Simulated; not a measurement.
Results of a calculation; reference values are marked as such.
Species: the americium ion Am+. Configuration: [Rn] 5f7 7s1.

Level of theory: Dirac Kohn-Sham, BLYP, spin-unpolarised, spherical densities, finite nucleus; open shells are shared between the two j in proportion to 2j + 1; Fermi nuclear charge, rms radius 5.9048 fm (a radial shooting solver on a logarithmic mesh with Libxc functionals).

Energy parts (hartree):
part                       energy
total                 -30497.1555
kinetic                37962.4482
electron-nucleus      -79257.4513
Hartree                11307.2038
exchange-correlation    -509.3562

Orbitals (lengths in bohr, moments of r in powers of bohr; <r^-3> diverges for s and p1/2):
| orbital | occ. | eigenvalue (hartree) | <r^-3> | <1/r> | small-component weight |
|---|---|---|---|---|---|
| 1s1/2 | 2 | -4597.095 | - | 129.8 | 1.37e-01 |
| 2s1/2 | 2 | -869.3727 | - | 33.07 | 3.26e-02 |
| 2p1/2 | 2 | -840.3553 | - | 33.08 | 3.28e-02 |
| 2p3/2 | 4 | -675.1607 | 39740 | 23.66 | 2.73e-02 |
| 3s1/2 | 2 | -221.8469 | - | 11.99 | 1.12e-02 |
| 3p1/2 | 2 | -208.3775 | - | 11.91 | 1.12e-02 |
| 3p3/2 | 4 | -169.9957 | 9996 | 9.417 | 9.60e-03 |
| 3d3/2 | 4 | -148.4874 | 1785 | 9.321 | 9.50e-03 |
| 3d5/2 | 6 | -140.8403 | 1347 | 8.835 | 9.10e-03 |
| 4s1/2 | 2 | -57.69272 | - | 5.146 | 4.13e-03 |
| 4p1/2 | 2 | -51.51344 | - | 5.040 | 4.03e-03 |
| 4p3/2 | 4 | -41.34443 | 2685 | 4.183 | 3.41e-03 |
| 4d3/2 | 4 | -31.46823 | 453.0 | 4.007 | 3.20e-03 |
| 4d5/2 | 6 | -29.61755 | 332.3 | 3.835 | 3.05e-03 |
| 4f5/2 | 6 | -16.61616 | 83.72 | 3.581 | 2.71e-03 |
| 4f7/2 | 8 | -16.12060 | 78.01 | 3.517 | 2.65e-03 |
| 5s1/2 | 2 | -13.11231 | - | 2.308 | 1.37e-03 |
| 5p1/2 | 2 | -10.64464 | - | 2.197 | 1.27e-03 |
| 5p3/2 | 4 | -8.14114 | 657.7 | 1.875 | 1.05e-03 |
| 5d3/2 | 4 | -4.51129 | 93.01 | 1.653 | 8.50e-04 |
| 5d5/2 | 6 | -4.13864 | 67.10 | 1.586 | 8.01e-04 |
| 6s1/2 | 2 | -2.07915 | - | 0.9627 | 3.28e-04 |
| 6p1/2 | 2 | -1.36415 | - | 0.8492 | 2.60e-04 |
| 6p3/2 | 4 | -0.97452 | 95.76 | 0.7084 | 1.89e-04 |
| 5f5/2 | 3 | -0.33722 | 7.664 | 1.028 | 3.67e-04 |
| 7s1/2 | 1 | -0.33356 | - | 0.3364 | 4.31e-05 |
| 5f7/2 | 4 | -0.29463 | 6.839 | 0.9921 | 3.46e-04 |

The highest occupied level is 5f7/2 at -8.017 eV. The electron density at the nucleus is 7.885e+06 e/bohr^3.

Cost: the calculation behind this took 0.19 s of wall time on one thread (processor not recorded).
